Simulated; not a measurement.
`C[O][Ga]([OH])[SH]` + `O[SiH](Br)O[SiH3]` → `[OH][Ga]([SH])[Br]` + `CO[SiH](O)O[SiH3]`  (redistribution)

Computed with an electronic-structure code on PBE0-D4/def2-TZVP structures; ΔE is electronic, products minus reactants. CBS: MP2 limit from def2 TZ/QZ plus the TZ coupled-cluster correction, frozen cores. Functionals use def2-TZVPP. B3LYP here is the variant with VWN-RPA as its local correlation; programs differ in this. For Br, Ga outer-core shells are correlated without core-valence functions, which leaves a few kJ/mol of doubt a bond. Scalar relativity is left out up to krypton. One conformer a species, not always the lowest.

```tsv
level	ΔE (kJ/mol)	difference from CCSD(T)/CBS
PBE-D4	-74.4	6.2
r2SCAN-D4	-82.2	-1.6
PBE0-D4	-82.0	-1.4
B3LYP-D4	-84.7	-4.1
ωB97X-V	-81.9	-1.3
ωB97M-V	-84.2	-3.6
B2PLYP	-84.5	-3.9
r2SCAN	-82.1	-1.5
PBE0	-82.8	-2.2
HF/def2-TZVPP	-103.5	-22.9
MP2/def2-TZVPP	-80.0	0.6
SCS-MP2/def2-TZVPP	-82.2	-1.6
CCSD/def2-TZVPP	-86.3	-5.7
CCSD(T)/def2-TZVPP	-83.3	-2.7
HF/def2-QZVPP	-103.4	-22.8
HF/CBS(def2)	-103.3	-22.7
CCSD(T)/CBS	-80.6	0
```

Largest T1 diagnostic among the species: 0.014.

From PBE to PBE0 (25 % exact exchange), in def2-TZVPP and without D4, ΔE moves by −7.4 kJ/mol. In def2-TZVPP, CCSD(T) changes the Hartree–Fock value by +20.2 kJ/mol (the triples alone add +3.1 kJ/mol) and MP2 changes it by +23.5 kJ/mol.

CCSD(T)/CBS has its own doubt, a few kJ/mol and more with outer-core shells, so smaller differences from it don't rank the levels.

Wall times of runs on species here (6 to 14 atoms): PBE-D4/def2-TZVPP single point (4 runs), 2 to 3.9 s each on 2 to 4 threads, plus one NVIDIA H100 GPU for one of the runs; PBE0-D4/def2-TZVP vibrational analysis (2 runs), 98 s to 3 min each on 4 threads. They ran on various AMD EPYC and Intel Xeon processors. The hosts and some GPUs were shared with other jobs. The program was a development build.
